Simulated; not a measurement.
Results of a calculation; reference values are marked as such.
Question: All-electron atom: the francium ion Fr+ in [Xe] 4f14 5d9.75 6s2 6p6 7p0.25 (fractional occupations, a model configuration). Level of theory: scalar-relativistic Kohn-Sham, BLYP, spin-polarised, spherical densities, finite nucleus; open shells are filled with parallel spins first (spin-orbit coupling, left out, can overturn this in heavy ions); Fermi nuclear charge, rms radius 5.6951 fm (a radial shooting solver on a logarithmic mesh with Libxc functionals). Some entries of the table are withheld. Estimate them.

orbital  occ.  eigenvalue (eV)  <1/r> (bohr^-1)  <r^2> (bohr^2)
1s up       1        -101326.1            111.3       0.0003057
1s down     1        -101326.1            111.3       0.0003057
2s up       1        -18545.81            26.21        0.004600
2s down     1        -18545.77            26.21        0.004600
2p up       3        -15686.71            22.50        0.004005
2p down     3        -15686.68            22.50        0.004005
3s up       1        -4581.078            9.697         0.02949
3s down     1        -4581.061            9.697         0.02949
3p up       3        -3774.876            8.639         0.03102
3p down     3        -3774.857            8.639         0.03102
3d up       5        -3012.731            8.065         0.02575
3d down     5        -3012.701            8.065         0.02575
4s up       1        -1114.343            4.208          0.1384
4s down     1        -1114.304            4.208          0.1384
4p up       3        -850.3330            3.747          0.1598
4p down     3        -850.2972            3.747          0.1597
4d up       5        -563.7073            3.380          0.1764
4d down     5        -563.6658            3.380          0.1764
4f up       7        -252.5423            3.019          0.1863
4f down     7        -252.4946            3.019          0.1862
5s up       1        -229.8032            1.843          0.6278
5s down     1        -229.6130            1.843          0.6276
5p up       3        -151.6577            1.591          0.8047
5p down     3        -151.4418            1.591          0.8046
5d up       5         -65.4876            1.277             (1)
5d down  4.75         -65.2730            1.276             (2)
6s up       1         -35.4062           0.7465           3.405
6s down     1         -35.3255           0.7456           3.411
6p up       3              (3)              (4)           5.501
6p down     3              (5)              (6)           5.509
7p up    0.25          -4.1409           0.1989           43.82

Answer: 
(1) 5d up <r^2> (bohr^2): 1.211
(2) 5d down <r^2> (bohr^2): 1.212
(3) 6p up eigenvalue (eV): -18.6878
(4) 6p up <1/r> (bohr^-1): 0.5801
(5) 6p down eigenvalue (eV): -18.6448
(6) 6p down <1/r> (bohr^-1): 0.5795

The calculation behind this needed 0.27 s on one thread (processor not recorded).
